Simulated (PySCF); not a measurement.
Method: PySCF 2.14.0, delta-SCF UKS SCAN, pcX-2 on the ionised atom, pcseg-1 elsewhere, spin-free X2C. Geometries: GFN2-xTB; isolated species, one conformer each. Kα1 is taken as the energy difference of the 1s-hole and 2p3/2-hole states at the ground state's geometry. Spin–orbit and ligand-field terms were added within each 2p shell after the spin-free SCF.

| site | Cl 2p3/2 (eV) |
| --- | --- |
| chlorine in `Clc1ncns1` | 207.36 |
| chlorine in `Clc1csnn1` | 207.08 |
| chlorine in `N#CCCC(=O)Cl` | 206.64 |

Question: What are the Cl 1s binding energies, and the Kα1 emission energies that follow?

Answer: 
| site | bonded to | 1s (eV) | 2p3/2 (eV) | Kα1 = 1s − 2p3/2 (eV) |
| --- | --- | --- | --- | --- |
| chlorine in `N#CCCC(=O)Cl` | C | 2829.21 | 206.64 | 2622.57 |
| chlorine in `Clc1csnn1` | C | 2829.70 | 207.08 | 2622.62 |
| chlorine in `Clc1ncns1` | C | 2829.97 | 207.36 | 2622.61 |

Ranges: 1s 0.76 eV, 2p3/2 0.72 eV, Kα1 0.05 eV.

Timing: 3 timed runs behind this (inputs of 7 to 11 atoms) took 39 s to 4 min of wall time each, on one thread of Arm Neoverse N1 or Arm Neoverse V1 (where recorded). Some hosts were shared with other jobs.
